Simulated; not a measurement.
PBE against PBE0 for PtC. Each level is taken at its own relaxed geometries (where no basis is named, def2-TZVP with def2 ECPs; DFT functionals carry a dispersion term only where D3 is named).

The structure compared is the lowest at PBE0 among those that both levels reach and that pass the checks made (modes over 15 cm⁻¹, clear bonding, no singlet with degenerate open orbitals and, where defined, T1 under 0.022 for singlets or 0.03 for open shells and <S²> within 0.1 of the pure value). Its geometry at PBE0:

```xyz
2

Pt     0.0015    -0.0044    -0.8327
C     -0.0015     0.0044     0.8327
```
Charge 0, spin multiplicity 1.

```tsv
quantity	PBE	r2SCAN	B3LYP (VWN5)	PBE0
triplet above singlet (kcal/mol)	…	32.3	32.4	30.3
quintet above singlet (kcal/mol)	…	83.2	84.8	80.2
mean C–Pt bond of the singlet (Å)	…	1.673	1.676	1.665
highest mode of the singlet (cm⁻¹)	…	1089	1067	1095
```

### Question
Estimate the withheld PBE values from the levels shown.

### Answer

- triplet above singlet (kcal/mol), PBE: 35.9
- quintet above singlet (kcal/mol), PBE: 94.8
- mean C–Pt bond of the singlet (Å), PBE: 1.682
- highest mode of the singlet (cm⁻¹), PBE: 1061

PBE − PBE0: triplet above singlet (kcal/mol) +5.7; quintet above singlet (kcal/mol) +14.6; mean C–Pt bond of the singlet (Å) +0.016; highest mode of the singlet (cm⁻¹) -34.

Energy differences are electronic, without zero-point terms. Open shells are unrestricted. Singlets are restricted at PBE, r2SCAN, B3LYP (VWN5), PBE0. The multiplicity alone is fixed; the levels may sit in different spatial states. CCSD(T) was run as well and its T1 diagnostic is 0.040 or more at all its ends: a warning sign that the checks above can't see in DFT.

PBE0 is itself an approximate functional, so these are differences between two approximations. Differences are taken before rounding.
Like structures have the same bonds, angles within 12° and torsions within 30°; open shells and d-metal species must also agree within 0.045 Å and 12 % in the top mode, and such a diatomic may not be both longer by over 0.015 Å and stiffer by over 3 % at one level, to screen out the grossest mismatches of electronic state.
Spin–orbit coupling is left out, which matters for heavy atoms.
Bonds are judged by distance (1.2 times the sum of covalent radii, 1.32 for bridging hydrogen, 1.5 where pieces are held stiffly; atoms across a flat four-ring of two O, N, S or halogen bridges, and doubly bridged s-block atoms, are not joined).
